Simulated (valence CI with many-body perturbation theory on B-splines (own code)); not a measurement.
Questions on Sg⁴¹⁺

Calculated by configuration interaction combined with many-body perturbation theory (CI+MBPT): five valence electrons over a frozen Dirac-Fock core [Kr] 4d10 4f14, a basis of 11 s, 11 p, 10 d, 8 f, 5 g, 2 h functions for each j, with the one-electron correlation potential Σ1 (screened to all orders), the two-electron term Σ2, the three-electron term Σ3, Breit, model QED; selected single and double excitations, second order for the rest, scaled by the run's own slope (own B-spline code, finite nucleus).

No measured spectrum was set against this ion. As an estimate, large intervals hold to a few tenths of a per cent, small ones and those within an open d or f shell to about a per cent. The list stops below the first excitations out of the core. The start configuration was taken from a lighter ion of the sequence.

Levels are named by their leading jj configuration (3d3/2^4 stands for four electrons in 3d with j = 3/2), which in mixed levels can hold well under half, so a name can repeat and another be missing.

Rates and lifetimes use the calculated energies. Strong lines usually hold to 10 to 20 %, long lifetimes can be off by a factor of two.

Question: What is the ground level?

Answer: (5s^2 5p1/2^2 5p3/2) J=3/2, composition 49 % 5s²5p³ ²P° + 27 % 5s²5p³ ²D° + 24 % 5s²5p³ ⁴S°, g = 1.342.

Question: Where does the other parity begin?

Answer: At (5s^2 5p1/2^2 5d3/2) J=3/2, 1207300 cm⁻¹.

Question: How well does LS coupling describe the low levels?

Answer: Among the lowest 9 levels the leading LS term, summed over configurations, holds 63 % on average. For single configurations the figures are 62 % in LS and 98 % in jj coupling. Terms mix most in the J = 5/2 level at 1508300 cm⁻¹, where the leading one holds 35 %.

Question: Name the longest-lived excited levels whose lifetime is computed, and their main decay.

Answer: (5s^2 5p1/2 5p3/2^2) J=5/2 at 1470400 cm⁻¹ lives 41.3 ns, mostly by E2 to (5s^2 5p1/2^2 5p3/2) J=3/2; (5s^2 5p1/2 5p3/2^2) J=1/2 at 1515100 cm⁻¹ lives 25.3 ns, mostly by M1 to (5s^2 5p1/2^2 5p3/2) J=3/2; (5s^2 5p1/2 5p3/2^2) J=3/2 at 1437300 cm⁻¹ lives 18.9 ns, mostly by M1 to (5s^2 5p1/2^2 5p3/2) J=3/2.

Question: Among levels below 2524100 cm⁻¹, which E1 lines absorb most strongly from the ground level?

Answer: to (5s 5p1/2^2 5p3/2^2) J=3/2 at 4.278 nm, f = 0.582; to (5s^2 5p1/2^2 5d5/2) J=5/2 at 6.630 nm, f = 0.568; to (5s 5p1/2^2 5p3/2^2) J=5/2 at 4.478 nm, f = 0.198.

Question: What is the ionisation energy?

Answer: 1581.8 eV.

Cost: a run of the calculation behind this needed 2.2 min of wall time on one thread of Arm Neoverse V1. The host was shared, so the time is rough.
